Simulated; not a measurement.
The numbers below are computed, except where a source is named.
Removal energies from the lawrencium ion Lr8+, [Hg] 5f(5/2: 6, 7/2: 4) 6p(1/2: 2, 3/2: 3), by Delta-SCF beside the eigenvalue of the level emptied. Level of theory: Dirac Kohn-Sham, PBE, spin-unpolarised, spherical densities, finite nucleus; Fermi nuclear charge, rms radius of each element as measured or else 0.836 A^(1/3) + 0.57 fm (a radial shooting solver on a logarithmic mesh with Libxc functionals). Sub-shells are occupied by j as written (lower j first in brackets).

[
 {"removed from": "6p3/2", "final configuration": "[Hg] 5f(5/2: 6, 7/2: 4) 6p(1/2: 2, 3/2: 2)", "Delta-SCF (eV)": "139.05", "-eigenvalue (eV)": "130.96"},
 {"removed from": "5f7/2", "final configuration": "[Hg] 5f(5/2: 6, 7/2: 3) 6p(1/2: 2, 3/2: 3)", "Delta-SCF (eV)": "141.46", "-eigenvalue (eV)": "130.34"},
 {"removed from": "5f5/2", "final configuration": "[Hg] 5f(5/2: 5, 7/2: 4) 6p(1/2: 2, 3/2: 3)", "Delta-SCF (eV)": "144.83", "-eigenvalue (eV)": "133.58"},
 {"removed from": "6p1/2", "final configuration": "[Hg] 5f(5/2: 6, 7/2: 4) 6p(1/2: 1, 3/2: 3)", "Delta-SCF (eV)": "165.03", "-eigenvalue (eV)": "155.96"}
]

Run times: 5 timed runs behind this took 0.18 to 0.19 s of wall time each (median 0.18 s), on one thread (processor not recorded).
